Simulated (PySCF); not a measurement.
Computed vibrations of [Dy(HCOO)3]−

[Dy(HCOO)3]− (singlet in the valence; each metal's 4f electrons, 10 of them, lie in its core potential, out of spins and levels). PySCF 2.14.0, RKS PBE0, Dy lcecp-0-SVP with ECP56, O def2-SVP, C def2-SVP, H def2-SVP; non-relativistic Hamiltonian with scalar-relativistic core potentials where named; density fitting; no spin-orbit coupling. Central differences of gradients.

```xyz
13

Dy    0.0000    0.0000    0.0000
O     2.2856    0.0000    1.1135
O     2.2856    0.0000   -1.1135
C     2.8592    0.0000    0.0000
H     3.9843    0.0000    0.0000
O    -1.1428    1.9793    1.1135
O    -1.1428    1.9793   -1.1135
C    -1.4296    2.4761    0.0000
H    -1.9922    3.4505    0.0000
O    -1.1428   -1.9794    1.1135
O    -1.1428   -1.9794   -1.1135
C    -1.4296   -2.4761    0.0000
H    -1.9921   -3.4505    0.0000
```

Run from Python with OMP_NUM_THREADS=4. Where DIIS fails, smearing, a level shift and second-order steps follow.
It took 5.3 min on 4 threads of AMD EPYC (Zen 3), on a shared host.

(1) What are the harmonic wavenumbers and infrared intensities?

(2) Is this a minimum?

An lcecp potential fixes the number of 4f electrons, so in runs with it no electron can move into or out of that shell; real Dy(II) is rare or takes another configuration.

Results:

(1) Modes are labelled in D3h; negative numbers are unstable modes, those under 60 cm⁻¹ near the noise; a finer grid moves soft modes by up to 10 cm⁻¹.
| cm⁻¹ | km/mol | symmetry |
| --- | --- | --- |
| -52 | – | a1'' |
| 38 | 0.0 | e'' |
| 38 | 0.0 | e'' |
| 51 | 1.8 | e' |
| 51 | 1.8 | e' |
| 60 | 10.2 | a2'' |
| 167 | 0.0 | a2' |
| 192 | 5.5 | e' |
| 192 | 5.5 | e' |
| 197 | 15.5 | a2'' |
| 198 | 0.0 | e'' |
| 198 | 0.0 | e'' |
| 215 | 0.0 | a1' |
| 234 | 109.3 | e' |
| 234 | 109.3 | e' |
| 805 | 89.4 | e' |
| 805 | 89.4 | e' |
| 816 | 0.0 | a1' |
| 1076 | 0.0 | a2' |
| 1076 | 1.8 | e' |
| 1076 | 1.8 | e' |
| 1379 | 0.0 | e'' |
| 1379 | 0.0 | e'' |
| 1379 | 67.9 | a2'' |
| 1432 | 241.3 | e' |
| 1432 | 241.3 | e' |
| 1437 | 0.0 | a1' |
| 1722 | 0.0 | e'' |
| 1722 | 0.0 | e'' |
| 1746 | 1366.2 | a2'' |
| 2882 | 469.8 | e' |
| 2882 | 469.8 | e' |
| 2887 | 0.0 | a1' |

(2) Probably not: 1 unstable, though so soft as to be near the noise; the lowest moves the atoms so:
```
Dy   0.00  0.00  0.00
O    0.00 -0.41  0.00
O    0.00  0.41  0.00
C    0.00  0.00  0.00
H    0.00  0.00  0.00
O    0.35  0.20  0.00
O   -0.35 -0.20  0.00
C    0.00  0.00  0.00
H    0.00  0.00  0.00
O   -0.35  0.20  0.00
O    0.35 -0.20  0.00
C    0.00  0.00  0.00
H    0.00  0.00  0.00
```
